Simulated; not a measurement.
# Nudged elastic band run: F$_{2}$H$_{2}$SSn

input.yaml

```yaml
crystal:
  periodic: [false, false, false]
  atoms:
    - { symbol: F, position_ang: [0.00157, -1.930476, 0.71299] }
    - { symbol: Sn, position_ang: [0.535325, -0.177648, 0.109717] }
    - { symbol: F, position_ang: [0.538016, -0.414843, -1.804218] }
    - { symbol: S, position_ang: [-1.168915, 1.409953, 0.61402] }
    - { symbol: H, position_ang: [2.103825, 0.14166, 0.6779] }
    - { symbol: H, position_ang: [-1.96782, 0.907253, -0.356509] }
basis:
  gaussian: { orbitals: def2-SVP }
hamiltonian:
  xc: pbe0
  dispersion: d4
neb:
  order_check: false
  images: 5
  f_tol: 0.05
  max_iterations: 60
  initial_path: idpp
  final_atoms:
    - { symbol: F, position_ang: [-0.10139886, -1.92745925, 0.58219311] }
    - { symbol: Sn, position_ang: [0.44979553, -0.22007306, -0.12718496] }
    - { symbol: F, position_ang: [1.0225636, -0.61491354, -1.92183257] }
    - { symbol: S, position_ang: [-1.46712707, 1.18529613, -0.35453939] }
    - { symbol: H, position_ang: [1.78916013, 0.29305892, 0.78908334] }
    - { symbol: H, position_ang: [-1.65099234, 1.21998979, 0.98618047] }
```

Launched with:

```bash
$ dft run input.yaml --threads 1 --pin off --max-ram 2048MiB --backend cpu --events-out ev --progress --plain --runs-dir out
```

Output, in part (warnings, iteration lines, the closing report on the highest movable image, with atoms numbered from 0):

```
NEB end point (image 0): max|allowed force component| = 1.363e-2 eV/Å (the criterion of neb.relax_end_points is 1.000e-2)
NEB end point (image 6): max|allowed force component| = 7.897e-3 eV/Å (the criterion of neb.relax_end_points is 1.000e-2)
NEB iter   1: max|band force component| = 1.006e0 eV/Å  barrier→ = 0.1247 eV  barrier← = 0.0795 eV  Δτ_max = 0.2000 Å  (181 SCF iters)
NEB iter   2: max|band force component| = 2.023e-1 eV/Å  barrier→ = 0.0444 eV  barrier← = -0.0007 eV  CI = image 5  Δτ_max = 0.1021 Å  (150 SCF iters)
NEB iter   3: max|band force component| = 3.362e-1 eV/Å  barrier→ = 0.0465 eV  barrier← = 0.0013 eV  CI = image 5  Δτ_max = 0.0520 Å  (151 SCF iters)
NEB iter   4: max|band force component| = 6.077e-2 eV/Å  barrier→ = 0.0435 eV  barrier← = -0.0017 eV  CI = image 5  Δτ_max = 0.0288 Å  (155 SCF iters)
NEB iter   5: max|band force component| = 2.480e-2 eV/Å  barrier→ = 0.0437 eV  barrier← = -0.0014 eV  CI = image 5  Δτ_max = 0.0000 Å  (284 SCF iters)
Total energy: -22118.44294261 eV, -812.8377857220 hartree
Atom 0 at    -0.230875    -1.947175     0.099577 Å, force     0.000354     0.001422     0.001360 eV/Å
Atom 1 at     0.481281    -0.169042    -0.133754 Å, force     0.002094    -0.000533     0.003663 eV/Å
Atom 2 at     1.159430    -0.129876    -1.935332 Å, force    -0.001931    -0.001450    -0.004067 eV/Å
Atom 3 at    -1.348570     1.365469    -0.083202 Å, force     0.003565     0.000857     0.009456 eV/Å
Atom 4 at     1.793175    -0.009494     0.938209 Å, force     0.001643     0.000615    -0.001174 eV/Å
Atom 5 at    -1.812440     0.826017     1.068402 Å, force    -0.005723    -0.000911    -0.009239 eV/Å
Dipole moment:     0.059192     0.337764     0.623841 e Å
```

The forces met the threshold. The highest image is an end point: on this band no image between the ends rises above it.

Final band (atoms are numbered from 1 in the order of the input):

| image | path coordinate (Å) | energy (kcal/mol) | dihedral F3–Sn2–S4–H6 (°) |
| --- | --- | --- | --- |
| 0 | 0.00 | 0.0 | 37 |
| 1 | 0.44 | 0.0 | 61 |
| 2 | 0.88 | 0.0 | 85 |
| 3 | 1.32 | 0.2 | 111 |
| 4 | 1.76 | 0.7 | 137 |
| 5 | 2.21 | 1.0 | 163 |
| 6 | 2.47 | 1.0 | 177 |

Run time: 110 s on 1 CPU thread of a shared host.
